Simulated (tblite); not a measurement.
Compound: C4H14OSSi2.
Cartesian coordinates in Å at the GFN2-xTB level; atoms count from 1:
```
atom  x, y, z in Å
C1    -2.427   -0.272   -1.176
C2    -1.067    0.118   -0.598
C3    -0.976    1.633   -0.443
C4    -0.838   -0.588    0.740
Si5    0.895   -0.330    1.501
O6     1.277   -1.588    2.473
Si7    2.617   -0.565    0.000
S8     2.747    1.247   -1.181
H9    -2.493   -1.350   -1.313
H10   -2.588    0.205   -2.140
H11   -3.225    0.037   -0.503
H12   -0.288   -0.202   -1.301
H13   -1.678    1.981    0.313
H14    0.027    1.931   -0.150
H15   -1.211    2.125   -1.384
H16   -0.992   -1.662    0.594
H17   -1.613   -0.262    1.439
H18    0.877    0.902    2.308
H19    0.721   -1.853    3.201
H20    2.488   -1.625   -1.009
H21    3.966   -0.722    0.554
H22    3.768    0.860   -1.925
```

Calculated harmonic vibrations of the isolated species, GFN2-xTB (tblite), most abundant isotopes, no scaling. Against measured fundamentals such values can be off by several per cent, at times by over 20. Modes of hydrogen on silicon and sulfur can be 10 to 20 % off. One conformer, not necessarily the lowest.

Harmonic wavenumbers (cm⁻¹): 30.4, 56.6, 59.9, 91.1, 106.5, 147.6, 168.1, 192.9, 208.2, 229.9, 240.1, 318.4, 333.4, 392.2, 402.1, 427.5, 451.5, 526.7, 588.5, 618.6, 668.1, 691.1, 720.9, 741.0, 781.3, 812.5, 818.0, 868.6, 890.0, 951.9, 985.6, 991.6, 1054.0, 1132.0, 1186.9, 1223.3, 1257.3, 1335.6, 1341.7, 1411.4, 1424.9, 1477.0, 1496.3, 1500.9, 1506.2, 1511.0, 2152.1, 2191.3, 2226.2, 2489.8, 2907.1, 2939.7, 2954.4, 3020.0, 3025.0, 3025.6, 3033.0, 3036.8, 3044.5, 3654.0.

A = 1178, B = 841.6, C = 560.6 MHz; mass 166.030 u (most abundant isotopes); point group C1, symmetry number 1.

Q: What is the zero-point energy?

A: ½Σν̃ = 37034 cm⁻¹ = 105.89 kcal/mol.

Q: Give the ideal-gas entropy at 200 K and 1 bar in the rigid-rotor, harmonic-oscillator model (classical rotation).

A: Translation 39.27, rotation 29.55, vibration 30.87: S = 99.7 cal/(mol K).

Q: And Cp and H(200 K) − H(0)?

A: Cp = 38.61 cal/(mol K), of which vibrations give 30.66 (their classical limit is 60 R = 119.2); H(200 K) − H(0) = 4.84 kcal/mol without the zero-point energy, 3.25 from vibrations.

Q: Blend soft modes into free rotors: weight 1/[1 + (100 cm⁻¹/ν̃)⁴] for the oscillator and the rest for a rotor with moment μB/(μ + B), μ = h/(8π²ν), B = 10⁻⁴⁴ kg m². What vibrational entropy results?

A: 28.07 cal/(mol K) in place of 30.87, which changes −T·S at 200 K by +0.56 kcal/mol.

Q: What must be added to the electronic energy to get the Gibbs energy at 200 K and 1 bar?

A: ZPE + [H(200 K) − H(0)] − T·S = 105.89 + 4.84 − 19.94 = 90.79 kcal/mol.

Q: How do the functions run with temperature in this model?

A: 
```csv
T (K),S (cal/(mol K)),Cp (cal/(mol K)),H − H(0) (kcal/mol),G − H(0) (kcal/mol),ln q(vib)
100,78.0,25.1,1.64,-6.16,3.16
300,117.7,50.7,9.32,-25.99,11.34
500,148.4,70.1,21.52,-52.69,18.73
800,185.8,88.7,45.57,-103.03,28.64
1000,206.5,97.0,64.19,-142.31,34.54
```

q(vib) and H(0) count from the zero-point level.

Q: Which modes carry the vibrational entropy at 200 K?

A: 30.4 cm⁻¹: 5.01; 56.6 cm⁻¹: 3.79; 59.9 cm⁻¹: 3.68; 91.1 cm⁻¹: 2.86; 106.5 cm⁻¹: 2.56; 147.6 cm⁻¹: 1.96 cal/(mol K); the other 54 give 11.01 together.

Hindered rotation and anharmonicity are outside this model. Other conformers, if any are populated, would add a mixing term that is left out. The structure is chiral; the term R ln 2 for an equal mix with its mirror image is left out.

Hardware: Arm Neoverse N1, one thread, no GPU (shared host). Cost: 2.1 s of wall time. This covers the Hessian and the dipole derivatives.
